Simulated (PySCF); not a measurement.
## Correlation energy of At³⁺ (astatine, charge +3)

[Xe] 4f14 5d10 6s2 6p2, high-spin 3P determinant. Calculation: PySCF 2.14, in aug-cc-pwCVDZ-PP with ECP60MDF (6s5p4d1f, 48 functions); scalar relativity through the core potential. Frozen: 5s2 5p6 5d10; 4 electrons correlated.

MP2 pair energies summed by pair of shells (mhartree):

```csv
pair,energy,share (%)
6s-6p,-21.44,61.5
6s-6s,-10.09,29.0
6p-6p,-3.31,9.5
```

Total MP2 correlation energy: -34.85 mhartree.

Same-spin part -5.84 and opposite-spin part -29.01 mhartree; SCS-MP2 scales them by 1/3 and 6/5 to -36.76 mhartree.

Spin-orbit coupling is strong in this species, so the high-spin LS determinant is a model state.
